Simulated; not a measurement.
```yaml
crystal:
  periodic: [false, false, false]
  atoms:
    - {symbol: C, position_ang: [-0.261561, -0.835999, -1.911026]}
    - {symbol: C, position_ang: [-0.245565, -0.738691, -0.388039]}
    - {symbol: C, position_ang: [1.061807, -1.315000, 0.146613]}
    - {symbol: C, position_ang: [-1.420805, -1.540358, 0.164546]}
    - {symbol: C, position_ang: [-0.393570, 0.744970, 0.032785]}
    - {symbol: C, position_ang: [0.676100, 1.678222, -0.448040]}
    - {symbol: C, position_ang: [1.161928, 2.380447, 0.585652]}
    - {symbol: C, position_ang: [0.478943, 1.965934, 1.807043]}
    - {symbol: C, position_ang: [-0.417035, 1.014720, 1.506909]}
    - {symbol: H, position_ang: [0.593455, -0.324737, -2.358002]}
    - {symbol: H, position_ang: [-1.174399, -0.399610, -2.326946]}
    - {symbol: H, position_ang: [-0.219751, -1.882917, -2.223553]}
    - {symbol: H, position_ang: [1.922722, -0.766217, -0.241289]}
    - {symbol: H, position_ang: [1.164878, -2.362230, -0.150676]}
    - {symbol: H, position_ang: [1.097273, -1.267154, 1.237148]}
    - {symbol: H, position_ang: [-1.364216, -2.577865, -0.175801]}
    - {symbol: H, position_ang: [-1.424788, -1.551933, 1.256369]}
    - {symbol: H, position_ang: [-2.376080, -1.129292, -0.174826]}
    - {symbol: H, position_ang: [-1.353348, 1.093664, -0.385522]}
    - {symbol: H, position_ang: [0.977950, 1.772345, -1.481761]}
    - {symbol: H, position_ang: [1.929384, 3.142347, 0.535908]}
    - {symbol: H, position_ang: [0.668767, 2.377286, 2.790258]}
    - {symbol: H, position_ang: [-1.082089, 0.522036, 2.202261]}
basis:
  gaussian: {orbitals: def2-TZVPD}
magnetization: {spin_polarized: true, initial_magnetization: 2}
hamiltonian: {xc: {name: wB97X-V}}
accuracy: high
output: {forces: true}
```

```sh
$ dft run in.yaml --threads 4 --pin off --events-out ev --progress --plain --max-ram 66560MiB --backend cuda --devices 0, --max-vram 37GiB
```

Output, abridged:

```
Functional definition: wB97X-V
7584 factors; integrals over basis functions are off by at most 6.8e-9 eV
913 factors; integrals over basis functions are off by at most 3.6e-9 eV
mean field evaluation 1: about -9549.2465 eV, gradient 4.3e1 eV
mean field evaluation 2: about -9553.5010 eV, gradient 3.2e1 eV
mean field evaluation 4: about -9558.1994 eV, gradient 1.9e0 eV
mean field evaluation 8: about -9558.4365 eV, gradient 2.0e-1 eV
mean field evaluation 16: about -9558.4375 eV, gradient 5.5e-4 eV
mean field evaluation 32: about -9558.4375 eV, gradient 1.0e-6 eV
mean field -9558.43754350 eV, -351.2661007818 hartree, gradient 6.2e-8 eV, S^2 2.007095; 2 other end points of the search recorded, 0 dependent functions left out
reference -9558.43754323 eV, -351.2661007720 hartree; 35, 33 occupied and 424, 426 virtual orbitals, 7584 factors
Total energy: -9558.43754323 eV, -351.2661007720 hartree
Atom 0 at    -0.261561    -0.835999    -1.911026 Å, force    -0.007096    -0.041671    -0.109742 eV/Å
Atom 1 at    -0.245565    -0.738691    -0.388039 Å, force    -0.038737    -0.050034    -0.038541 eV/Å
Atom 2 at     1.061807    -1.315000     0.146613 Å, force     0.027842    -0.058350    -0.004135 eV/Å
Atom 3 at    -1.420805    -1.540358     0.164546 Å, force    -0.078925    -0.085368     0.018612 eV/Å
Atom 4 at    -0.393570     0.744970     0.032785 Å, force    -0.990127    -0.403615    -0.690621 eV/Å
Atom 5 at     0.676100     1.678222    -0.448040 Å, force    -1.537922    -2.613574    -3.276429 eV/Å
Atom 6 at     1.161928     2.380447     0.585652 Å, force     0.387517     1.899603     7.036623 eV/Å
Atom 7 at     0.478943     1.965934     1.807043 Å, force     5.224252     4.835192    -1.612942 eV/Å
Atom 8 at    -0.417035     1.014720     1.506909 Å, force    -2.735612    -3.340780    -1.134288 eV/Å
Atom 9 at     0.593455    -0.324737    -2.358002 Å, force     0.075596     0.037142    -0.033869 eV/Å
Atom 10 at    -1.174399    -0.399610    -2.326946 Å, force    -0.067402     0.040383    -0.007971 eV/Å
Atom 11 at    -0.219751    -1.882917    -2.223553 Å, force     0.010322    -0.060119    -0.039218 eV/Å
Atom 12 at     1.922722    -0.766217    -0.241289 Å, force     0.094674     0.072807    -0.032095 eV/Å
Atom 13 at     1.164878    -2.362230    -0.150676 Å, force     0.021675    -0.063833    -0.009596 eV/Å
Atom 14 at     1.097273    -1.267154     1.237148 Å, force     0.008785     0.020608     0.121498 eV/Å
Atom 15 at    -1.364216    -2.577865    -0.175801 Å, force    -0.008926    -0.071811    -0.004715 eV/Å
Atom 16 at    -1.424788    -1.551933     1.256369 Å, force     0.006135    -0.005060     0.090412 eV/Å
Atom 17 at    -2.376080    -1.129292    -0.174826 Å, force    -0.054943     0.048005    -0.030397 eV/Å
Atom 18 at    -1.353348     1.093664    -0.385522 Å, force    -0.355485    -0.267795    -0.289619 eV/Å
Atom 19 at     0.977950     1.772345    -1.481761 Å, force    -0.032957     0.009330    -0.056651 eV/Å
Atom 20 at     1.929384     3.142347     0.535908 Å, force     0.020329     0.031585     0.119113 eV/Å
Atom 21 at     0.668767     2.377286     2.790258 Å, force     0.096362     0.077661    -0.016786 eV/Å
Atom 22 at    -1.082089     0.522036     2.202261 Å, force    -0.065357    -0.010306     0.001357 eV/Å
Dipole moment:    -0.019754    -0.007082    -0.013451 e Å
```

It took 51 s on 4 threads of an AMD EPYC 7R13 on a shared host and a share of an NVIDIA H100 80 GB, with 2.3 GiB of host memory at the peak.
